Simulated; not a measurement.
Total energies of Ta(NMe)(OiPr)3 (C10H24NO3Ta) from the program at PBE-D4/def2-TZVP, gas phase (1 Eh = 27.2114 eV = 2625.5 kJ/mol). The reference geometry is relaxed at r2SCAN-D4/def2-SVP.

```xyz
39

Ta   -0.2209   -0.1172    0.0923
N    -0.0930   -1.0019   -1.4598
C    -0.0816   -1.7104   -2.6895
H     0.5255   -2.6355   -2.6254
H    -1.1001   -2.0100   -3.0070
H     0.3488   -1.1017   -3.5099
O    -2.0937    0.0539    0.5242
C    -2.9753    0.6987    1.4221
C    -3.4485    2.0084    0.8065
C    -2.3052    0.8996    2.7766
H    -3.8494    0.0298    1.5529
H    -2.5941    2.6928    0.6705
H    -4.1925    2.5039    1.4504
H    -3.9036    1.8246   -0.1783
H    -1.9601   -0.0623    3.1870
H    -1.4310    1.5682    2.6779
H    -2.9975    1.3559    3.5021
O     0.6096    1.5993   -0.1081
C     1.2536    2.3965   -1.0922
C     0.2922    2.6858   -2.2361
C     2.5271    1.7053   -1.5576
H     1.5201    3.3491   -0.5942
H     0.0102    1.7446   -2.7373
H     0.7522    3.3550   -2.9804
H    -0.6243    3.1650   -1.8586
H     3.1917    1.5061   -0.7029
H     2.2753    0.7424   -2.0331
H     3.0724    2.3264   -2.2858
O     0.7356   -1.0927    1.4385
C     1.4805   -2.2898    1.6063
C     2.7144   -2.2556    0.7155
C     0.5938   -3.4962    1.3318
H     1.8003   -2.3110    2.6665
H     2.4071   -2.2079   -0.3429
H     3.3358   -3.1531    0.8624
H     3.3261   -1.3678    0.9387
H    -0.2991   -3.4733    1.9757
H     0.2630   -3.4884    0.2796
H     1.1348   -4.4367    1.5216
```

| state | geometry | energy (Eh) |
| --- | --- | --- |
| charge 0 singlet | reference | -732.64515 |
| charge 1 doublet | reference | -732.36495 |
| charge -1 doublet | reference | -732.59994 |
| charge -1 doublet | relaxed at r2SCAN-D4/def2-SVP | -732.63234 |
| free Ta atom (quartet) | – | -56.85725 |
| free N atom (quartet) | – | -54.53214 |
| free C atom (triplet) | – | -37.79597 |
| free H atom (doublet) | – | -0.49962 |
| free O atom (triplet) | – | -75.00967 |

In the def2 sets Ta takes a core potential; there is no spin–orbit coupling. Single mean-field runs in def2-TZVP are fitted with def2-universal-jkfit.

Task: Work out the vertical ionisation energy to the doublet.

Result: E(charge 1 doublet) − E(charge 0 singlet) = -732.36495 − (-732.64515) = 0.28020 Eh = 7.62 eV. For comparison, −ε of the highest occupied level is 5.12 eV at this level, 2.50 eV less.

Task: Work out the vertical electron affinity, to the doublet.

Result: E(charge 0 singlet) − E(charge -1 doublet) = -732.64515 − (-732.59994) = -0.04521 Eh = -1.23 eV; negative, so the extra electron isn't bound. The basis lacks diffuse functions, which makes affinities too small.

Task: Give the fundamental gap IE − EA, the Mulliken electronegativity (IE + EA)/2 and the hardness (IE − EA)/2.

Result: From the values in Eh: IE − EA = 0.28020 − (-0.04521) = 0.32541 Eh = 8.85 eV; (IE + EA)/2 = 3.20 eV; (IE − EA)/2 = 4.43 eV. The HOMO–LUMO gap of the same run is 4.52 eV, 4.33 eV smaller than the fundamental gap.

Task: How much does the charge -1 doublet relax, and what is the adiabatic electron affinity?

Result: Relaxation: -732.59994 − (-732.63234) = 0.03240 Eh = 0.88 eV. Adiabatic electron affinity: -0.01281 Eh = -0.35 eV, without zero-point energy. 

Task: What is the binding energy per atom against free atoms?

Result: Atoms: 1 × (-56.85725) + 1 × (-54.53214) + 10 × (-37.79597) + 24 × (-0.49962) + 3 × (-75.00967) = -726.36898 Eh. Binding: -726.36898 − (-732.64515) = 6.27617 Eh = 170.78 eV, or 4.38 eV for each of 39 atoms (no zero-point energy, no counterpoise term).

At PBE-D4/def2-TZVP the highest occupied level of the charge -1 doublet lies above zero (up to 2.73 eV). By energy differences it is unbound by 1.23 eV (vertical, to the charge 0 singlet, at PBE-D4/def2-TZVP) and held by the finite basis. At PBE-D4/def2-TZVP the highest occupied level of the relaxed charge -1 doublet lies above zero (up to 1.30 eV). By energy differences, losing it releases 0.35 eV (each at its own geometry, to the charge 0 singlet, at PBE-D4/def2-TZVP). At PBE-D4/def2-TZVP the gap within one spin of the charge -1 doublet nearly closes, so an electron or hole may be smeared out by delocalisation error.

Timing: 4 timed runs behind this (PBE-D4/def2-TZVP single point; inputs of 39 atoms) took 3.7 to 7.5 s of wall time each, on one NVIDIA H100 GPU, with 2 threads of AMD EPYC 7R13. Launch command: `dft run in.yaml --threads 2 --pin off --events-out ev --progress --plain --max-ram 20480MiB --backend cuda --devices 0, --max-vram 18GiB`. The hosts and some GPUs were shared, so the times are rough. The program was a development build.
